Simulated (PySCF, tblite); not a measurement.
Isomers of C4H9ClO2Si2. Level: GFN2-xTB in tblite, geometry and Hessian alike; calculated harmonic values, unscaled, isolated species. The method is semi-empirical: single wavenumbers can be off by several per cent or more. Modes of hydrogen on silicon can be 10 to 20 % off. One conformer each.

Electronic energies: PBE0/pcSseg-1 single points on the GFN2-xTB geometries (PySCF, gas phase).

```csv
SMILES,"electronic energy, lowest = 0 (kJ/mol)"
C#C[Si@@H](OCC)O[SiH2]Cl,149.0
C=C([SiH2]O[SiH2]Cl)C(C)=O,159.9
CC(=O)[C@@H]1C[Si@@H](Cl)O[SiH2]1,47.9
C=C[Si@]1(Cl)OCC[SiH2]O1,0.0
```

Q: How do GFN2-xTB zero-point energies change the relative energies?

A: 
| SMILES | ZPE (kJ/mol) | of it from modes above 1550 cm⁻¹ | electronic (kJ/mol) | with ZPE, lowest = 0 (kJ/mol) | lowest mode (cm⁻¹) | rings |
| --- | --- | --- | --- | --- | --- | --- |
| C=C[Si@]1(Cl)OCC[SiH2]O1 | 327.2 | 163.5 | 0.0 | 0.0 | 41 | 1 |
| CC(=O)[C@@H]1C[Si@@H](Cl)O[SiH2]1 | 323.2 | 160.6 | 47.9 | 43.9 | 67 | 1 |
| C#C[Si@@H](OCC)O[SiH2]Cl | 313.3 | 164.0 | 149.0 | 135.1 | 12i | 0 |
| C=C([SiH2]O[SiH2]Cl)C(C)=O | 307.9 | 167.0 | 159.9 | 140.6 | 21 | 0 |

The zero-point energies span 19.3 kJ/mol, from `C=C([SiH2]O[SiH2]Cl)C(C)=O` to `C=C[Si@]1(Cl)OCC[SiH2]O1`. Slightly imaginary modes are left out of the zero-point energy: `C#C[Si@@H](OCC)O[SiH2]Cl` 11.9i cm⁻¹. The order is unchanged.

Q: And how do the electronic energies of GFN2-xTB itself compare?

A: `C=C[Si@]1(Cl)OCC[SiH2]O1` 0.0; `CC(=O)[C@@H]1C[Si@@H](Cl)O[SiH2]1` 22.3; `C#C[Si@@H](OCC)O[SiH2]Cl` 49.4; `C=C([SiH2]O[SiH2]Cl)C(C)=O` 85.4 kJ/mol, lowest = 0. Against the energies above, taken from the same isomer `C=C[Si@]1(Cl)OCC[SiH2]O1`, the largest difference is 99.6 kJ/mol.

Wall-clock times with 18 atoms in the input: PBE0/pcSseg-1 NMR shielding in PySCF (4 runs), 51 to 94 s each. They ran on one thread of Arm Neoverse N1 or Arm Neoverse V1. The hosts were shared, so the times are rough.
